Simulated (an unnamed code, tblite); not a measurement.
Removing and adding an electron: `FC(F)(F)c1ccc(-c2ccc(-c3ccc(-c4ccc(-c5ccc(-c6ccc(C(F)(F)F)nc6)nc5)nc4)nc3)nc2)nc1`. Total charge 0; singlet. Geometry: r2SCAN-D4/def2-SVP. The unnamed code, gas phase; energy differences of separate SCF runs; the oxidised species was run as a doublet alone; the reduced species was run as a doublet alone.

Cartesian coordinates in Å:
```
F 2.835 -12.390 -5.460
C 2.762 -11.412 -6.378
F 1.897 -11.804 -7.329
F 3.974 -11.323 -6.957
C 2.350 -10.107 -5.760
C 1.559 -9.190 -6.457
C 1.245 -7.979 -5.850
C 1.729 -7.711 -4.553
C 1.437 -6.449 -3.841
C 2.058 -6.166 -2.611
C 1.775 -4.977 -1.954
C 0.863 -4.069 -2.529
C 0.507 -2.782 -1.896
C -0.387 -1.901 -2.531
C -0.719 -0.698 -1.923
C -0.157 -0.377 -0.671
C -0.471 0.877 0.043
C -1.447 1.792 -0.387
C -1.679 2.950 0.345
C -0.927 3.192 1.511
C -1.118 4.400 2.340
C -1.894 5.501 1.942
C -2.027 6.595 2.789
C -1.380 6.582 4.039
C -1.479 7.706 4.997
C -2.339 8.800 4.818
C -2.369 9.818 5.769
C -1.529 9.700 6.878
C -1.492 10.759 7.959
F -0.276 11.314 8.054
F -2.371 11.748 7.704
F -1.798 10.244 9.156
N -0.702 8.671 7.076
C -0.681 7.704 6.164
N -0.626 5.534 4.419
C -0.499 4.495 3.606
N 0.002 2.314 1.932
C 0.218 1.209 1.231
N 0.705 -1.215 -0.064
C 1.020 -2.361 -0.652
N 0.261 -4.342 -3.702
C 0.537 -5.479 -4.325
N 2.492 -8.604 -3.894
C 2.790 -9.758 -4.476
H 1.192 -9.426 -7.459
H 0.635 -7.249 -6.385
H 2.757 -6.896 -2.197
H 2.263 -4.759 -1.002
H -0.802 -2.189 -3.499
H -1.404 -0.012 -2.426
H -2.042 1.601 -1.284
H -2.453 3.648 0.019
H -2.385 5.520 0.966
H -2.617 7.456 2.467
H -2.997 8.863 3.948
H -3.030 10.680 5.659
H -0.003 6.862 6.335
H 0.124 3.661 3.946
H 0.979 0.517 1.604
H 1.725 -2.992 -0.097
H -0.001 -5.638 -5.268
H 3.407 -10.458 -3.899
```

The xTB rows come from tblite. Single mean-field runs in def2-SVP are fitted with def2-universal-jkfit. HOMO above LUMO, or a gap near zero within one spin, warns that the state may not be the lowest or that an electron is smeared out.

(1) Estimate orbital energies and vertical ionisation energies and electron affinities at: GFN1-xTB; GFN2-xTB; PBE-D4/def2-SVP; PBE0-D4/def2-SVP.

Results:

(1) 
```json
{"level": "GFN1-xTB", "−HOMO (eV)": "11.52", "vertical IE (eV)": "12.96", "−LUMO (eV)": "9.33", "vertical EA (eV)": "7.99", "HOMO–LUMO gap (eV)": "2.19", "IE − EA (eV)": "4.97", "remarks": "–"}
{"level": "GFN2-xTB", "−HOMO (eV)": "10.20", "vertical IE (eV)": "11.79", "−LUMO (eV)": "8.62", "vertical EA (eV)": "7.26", "HOMO–LUMO gap (eV)": "1.58", "IE − EA (eV)": "4.52", "remarks": "–"}
{"level": "PBE-D4/def2-SVP", "−HOMO (eV)": "5.61", "vertical IE (eV)": "7.12", "−LUMO (eV)": "3.38", "vertical EA (eV)": "2.11", "HOMO–LUMO gap (eV)": "2.23", "IE − EA (eV)": "5.01", "remarks": "gap within one spin near zero (+1 doublet)"}
{"level": "PBE0-D4/def2-SVP", "−HOMO (eV)": "6.54", "vertical IE (eV)": "7.55", "−LUMO (eV)": "2.76", "vertical EA (eV)": "1.88", "HOMO–LUMO gap (eV)": "3.78", "IE − EA (eV)": "5.67", "remarks": "–"}
```

   Raw xTB energy differences between charge states are shifted by several eV; the methods need an empirical correction for them. Sets without diffuse functions give affinities that are too small.

Wall times with 62 atoms in the input: PBE-D4/def2-SVP single point in the unnamed code (3 runs), 11 to 20 s each on one NVIDIA H100 GPU, with 2 threads; PBE0-D4/def2-SVP single point in the unnamed code (3 runs), 14 to 24 s each on one NVIDIA H100 GPU, with 2 threads. They ran on 2 threads of AMD EPYC 7R13, plus one NVIDIA H100 GPU. The hosts and some GPUs were shared with other jobs. The unnamed code was a development build.
